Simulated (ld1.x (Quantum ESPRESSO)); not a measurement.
# Building the PAW potential for Al (PBEsol, non-relativistic).

* Element: aluminium (Al)
* Generator: ld1.x (Quantum ESPRESSO) 7.5
* Type: PAW
* Functional: PBEsol
* Relativity: non-relativistic
* Frozen core: [Ne]
* Valence charge: 3
* Reference configuration: 3s1.75 3p1.25
* Partial waves: 3s (bound): rcut 1.40, rcutus 1.55 bohr; 3s channel at 3.15 Ry: rcut 1.40, rcutus 1.55 bohr; 3p (bound): rcut 2.85, rcutus 3.20 bohr; 3p channel at 0.9 Ry: rcut 2.85, rcutus 3.20 bohr; 3d channel at 0.1 Ry: rcut 2.10, rcutus 2.75 bohr
* Local potential: all-electron potential smoothed inside 2.95 bohr (lloc = -2)
* Core correction: a·sin(br)/r model core, default radius (ld1.x builds one for every PAW set, though the input has nlcc=.false.)
* Augmentation charge: PSQ, inside the norm-conserving radii

All-electron outer shells of the reference configuration (PBEsol, non-relativistic, ld1.x):

```
shell  level (eV)  outermost node (bohr)  outermost maximum (bohr)
   2p      -70.04                      –                      0.43
   3s       -7.91                   0.80                      2.09
   3p       -2.87                   0.82                      2.64
```

Task: Is a potential produced?

Result: No. ld1.x (Quantum ESPRESSO) 7.5 stopped with "new_paw_hamiltonian: negative rho": the spherical valence density built from the smooth waves and the augmentation charge turned negative at some radius.

Timing: the calculation behind this lasted 0.1 s of wall time on one thread (processor not recorded).
